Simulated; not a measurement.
The aim was a calculation of LaO, doublet, geometry from GFN2-xTB (such geometries of metal compounds can be far from the true shape) (core potentials on La) with HF/def2-SVP.

The program was given this input:
Input:
```yaml
crystal:
  periodic: [false, false, false]
  atoms:
    - {symbol: La, position_ang: [-0.00000000, -0.00000000, -0.24883547]}
    - {symbol: O, position_ang: [0.00000000, 0.00000000, 1.77295270]}
basis:
  gaussian:
    orbitals: def2-SVP
hamiltonian:
  xc: hf
magnetization: {spin_polarized: true, initial_magnetization: 3}
```

Output, abridged:

```
Functional definition: HF
437 factors; integrals over basis functions are off by at most 4.7e-4 eV
mean field evaluation 1: about -2879.4553 eV, gradient 1.7e1 eV
mean field evaluation 2: about -2879.5142 eV, gradient 1.7e1 eV
mean field evaluation 4: about -2881.1978 eV, gradient 2.3e0 eV
mean field evaluation 8: about -2881.3170 eV, gradient 2.1e-1 eV
mean field evaluation 16: about -2881.3184 eV, gradient 2.4e-5 eV
mean field evaluation 32: about -2878.8632 eV, gradient 3.9e0 eV
mean field evaluation 64: about -2881.1951 eV, gradient 1.4e-1 eV
mean field evaluation 96: about -2880.4421 eV, gradient 4.3e-1 eV
mean field evaluation 128: about -2878.5681 eV, gradient 1.7e1 eV
mean field evaluation 160: about -2880.2079 eV, gradient 5.1e-1 eV
mean field evaluation 192: about -2881.2711 eV, gradient 3.3e-1 eV
mean field evaluation 224: about -2855.4597 eV, gradient 4.3e1 eV
mean field -2881.31839427 eV, -105.8864979615 hartree, gradient 3.6e-6 eV, S^2 3.761056; 3 other end points of the search recorded, 0 dependent functions left out
reference -2881.31839427 eV, -105.8864979615 hartree; 11, 8 occupied and 35, 38 virtual orbitals, 437 factors
Total energy: -2881.31839427 eV, -105.8864979615 hartree
```

### Question
Diagnose this run.

### Answer
3 unpaired electrons were typed, another state of the same parity. The run ends without an error, but with the wrong result: -105.88650 Eh against -105.93444 Eh for the correct input (30.09 kcal/mol). Signs: <S^2> 3.76 in place of 0.76. Mend: 1.
```diff
   xc: hf
-magnetization: {spin_polarized: true, initial_magnetization: 3}
+magnetization: {spin_polarized: true, initial_magnetization: 1}
```
